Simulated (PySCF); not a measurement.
**Worked example: refractive index and permittivity of the vapour**

In(H)2(OH)(OH2) (H5InO2), SMILES O.[OH][InH2] (of its parts, which are bonded in the computed structure), neutral, multiplicity 1.

The structure is a stationary point at B3LYP-D3(BJ)/def2-SVP. The def2 effective core potentials stand for the cores of In; spin–orbit coupling is left out.

PySCF with B3LYP/def2-TZVPD gives a mean static polarisability of 54.0 bohr³ and a dipole moment of 0.72 D. Take an ideal gas at 298.15 K and 0.1 bar, whether or not the substance is that volatile.

Task: Work out n − 1 in the optical limit and the static ε − 1.

Result: 
Polarisability volume α' = 54.0 × 0.148185 = 8.00 Å³. Number density N = p/kT = 2.43e-6 Å⁻³.
Dilute limit of Lorentz–Lorenz: n − 1 = 2π N α' = 0.00012.
Orientation term of Debye: μ²/(3kT) = 8.098 Å³ × μ²(D²) = 4.20 Å³.
ε − 1 = 4π N (α' + μ²/3kT) = 0.00037. Orientation of the dipole supplies 34 % of the static response; it can't follow optical fields. Vibrational polarisation and dispersion are left out.
